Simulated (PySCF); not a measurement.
Nuclear quadrupole coupling in InMe2(S2COMe)

InMe2(S2COMe), C₄H₉InOS₂.
Cartesian coordinates in Å at the PBE0-D3(BJ)/def2-SVP level; atoms count from 1:
```
atom  x, y, z in Å
In1    1.483   -0.069    0.404
C2     1.691   -0.135    2.545
H3     2.450    0.587    2.879
H4     1.993   -1.140    2.873
H5     0.726    0.121    3.004
C6     2.684   -0.493   -1.331
H7     2.074   -0.334   -2.232
H8     3.032   -1.536   -1.312
H9     3.560    0.170   -1.368
S10   -0.112    1.925   -0.191
C11   -1.276    0.698   -0.391
O12   -2.471    1.114   -0.747
C13   -3.523    0.183   -0.941
S14   -0.953   -0.959   -0.157
H15   -4.398    0.776   -1.230
H16   -3.263   -0.534   -1.734
H17   -3.723   -0.372   -0.011
```

Field gradients from the PBE0/pcSseg-1 (def2-TZVP on In) density (PySCF, non-relativistic but for the core potentials past Kr), principal values in atomic units, ordered |Vxx| ≤ |Vyy| ≤ |Vzz|:

| atom | Vxx | Vyy | Vzz |
| --- | --- | --- | --- |
| S10 | -0.8877 | -1.1422 | 2.0299 |
| O12 | -0.6372 | -1.1209 | 1.7582 |
| S14 | -0.7073 | -1.2561 | 1.9634 |

**Question.** Find the asymmetry η = (Vxx − Vyy)/Vzz and the couplings χ = eQV/h (234.96 MHz × Q in barn × V in au), with Q(33S) = −0.0678 b, Q(17O) = −0.0256 b.

**Answer.** 
```json
{"atom": "S10", "environment": "sulfur bonded to C and In", "nucleus": "33S", "η": "0.13", "χzz (MHz)": "-32.34", "χxx (MHz)": "14.14", "χyy (MHz)": "18.20"}
{"atom": "O12", "environment": "oxygen bonded to 2 C", "nucleus": "17O", "η": "0.28", "χzz (MHz)": "-10.58", "χxx (MHz)": "3.83", "χyy (MHz)": "6.74"}
{"atom": "S14", "environment": "sulfur bonded to C and In", "nucleus": "33S", "η": "0.28", "χzz (MHz)": "-31.28", "χxx (MHz)": "11.27", "χyy (MHz)": "20.01"}
```

The tensor is traceless: Vxx + Vyy + Vzz = 0.

**Question.** What is Vzz at S14 in SI units (1 au = 9.71736 × 10²¹ V/m²)?

**Answer.** 1.9634 au = 19.079 × 10²¹ V/m².

**Question.** And the gradient at the other heavy atoms, for which no coupling is worked out here?

**Answer.** 
| atom | environment | Vzz (au) | η |
| --- | --- | --- | --- |
| C2 | carbon bonded to In and 3 H | -0.015 | 0.26 |
| C6 | carbon bonded to In and 3 H | -0.015 | 0.22 |
| C11 | carbon bonded to O and 2 S | 0.319 | 0.85 |
| C13 | carbon bonded to O and 3 H | 0.502 | 0.03 |

Were the hydrogens deuterons (Q(2H) = 0.00286 b), χzz would run from 187 kHz (H16 and H17) to 204 kHz (H5, H4, H7, H9 and 2 more).

One conformer (not necessarily the lowest) at the PBE0-D3(BJ)/def2-SVP geometry, without solvent, vibrations or thermal averaging. Atoms past krypton carry effective core potentials; spin–orbit coupling is left out. The basis is small and wasn't made for field gradients, so the couplings can be 20 % off.

Time and hardware: the PBE0/pcSseg-1 In:def2-TZVP NMR shielding run behind this (17 atoms in its input) took 2.3 min (wall time) on one thread of AMD EPYC, with a peak memory of 1.2 GiB. The host was shared with other jobs.
